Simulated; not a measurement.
Polarisability of the uranium ion U5+, [Rn] 5f1, at imaginary frequency. All-electron calculation, scalar-relativistic Kohn-Sham, LDA (Slater exchange, Perdew-Wang correlation), spin-polarised, spherical densities, finite nucleus; open shells are filled with parallel spins first (spin-orbit coupling, left out, can overturn this in heavy ions); Fermi nuclear charge, rms radius 5.8571 fm. Program: a radial shooting solver on a logarithmic mesh with Libxc functionals. Response by self-consistent Sternheimer equations with the Hartree and adiabatic LDA kernel, the relativistic mass of each level held fixed and spin-orbit coupling left out.

| w (hartree) | alpha1(iw) (bohr^3) |
|---|---|
| 0.00266 | 6.044 |
| 0.0143 | 6.043 |
| 0.0360 | 6.038 |
| 0.0697 | 6.022 |
| 0.118 | 5.981 |
| 0.186 | 5.895 |
| 0.280 | 5.727 |
| 0.413 | 5.425 |
| 0.605 | 4.919 |
| 0.892 | 4.136 |
| 1.35 | 3.092 |
| 2.12 | 1.979 |
| 3.59 | 1.051 |
| 6.94 | 0.4185 |
| 17.5 | 0.09951 |

Static values: alpha1 = 6.044 bohr^3 (0.8956 angstrom^3; uncoupled 10.56).

The calculation behind this needed 3.7 s of wall time on one thread (processor not recorded).
